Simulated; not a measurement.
The numbers below are computed, except where a source is named.
Th V, configuration [Rn].

Level of theory: non-relativistic Kohn-Sham, PBE, spin-polarised, spherical densities, point nucleus; relativity is left out, which matters for an element this heavy (a radial shooting solver on a logarithmic mesh with Libxc functionals).

Energy parts (eV):
| part | energy |
|---|---|
| total | -662901.84 |
| kinetic | 662767.20 |
| electron-nucleus | -1569472.17 |
| Hartree | 255193.87 |
| exchange-correlation | -11390.74 |

Orbitals (lengths in bohr, moments of r in powers of bohr; r(max) is where P^2 peaks; r(90%) holds 90 % of the orbital's charge):
| orbital | occ. | eigenvalue (eV) | <1/r> | <r> | r(max) | r(90%) |
|---|---|---|---|---|---|---|
| 1s | 2 | -95996.67 | 89.44 | 0.01680 | 0.01116 | 0.0299 |
| 2s | 2 | -16595.02 | 21.18 | 0.07040 | 0.06041 | 0.108 |
| 2p | 6 | -16042.86 | 21.23 | 0.05938 | 0.04676 | 0.0957 |
| 3s | 2 | -4173.093 | 8.322 | 0.1756 | 0.1635 | 0.256 |
| 3p | 6 | -3904.608 | 8.285 | 0.1666 | 0.1533 | 0.248 |
| 3d | 10 | -3403.168 | 8.233 | 0.1445 | 0.1196 | 0.223 |
| 4s | 2 | -1063.314 | 3.748 | 0.3765 | 0.3579 | 0.536 |
| 4p | 6 | -940.6075 | 3.670 | 0.3765 | 0.3548 | 0.542 |
| 4d | 10 | -712.2787 | 3.514 | 0.3739 | 0.3428 | 0.552 |
| 4f | 14 | -397.2710 | 3.266 | 0.3637 | 0.2929 | 0.563 |
| 5s | 2 | -258.5120 | 1.720 | 0.7847 | 0.7432 | 1.11 |
| 5p | 6 | -211.9809 | 1.630 | 0.8205 | 0.7681 | 1.16 |
| 5d | 10 | -131.2824 | 1.429 | 0.9192 | 0.8319 | 1.33 |
| 6s | 2 | -67.6908 | 0.7615 | 1.694 | 1.580 | 2.38 |
| 6p | 6 | -53.9493 | 0.6881 | 1.863 | 1.716 | 2.64 |

The highest occupied level is 6p at -53.949 eV. Virial ratio -V/T = 2.00020. The density falls to 0.001 e/bohr^3 at r = 3.58 bohr.

Run time: the run behind this needed 0.43 s (wall time) on one thread of Arm Neoverse N1. The host was shared, so the time is rough.
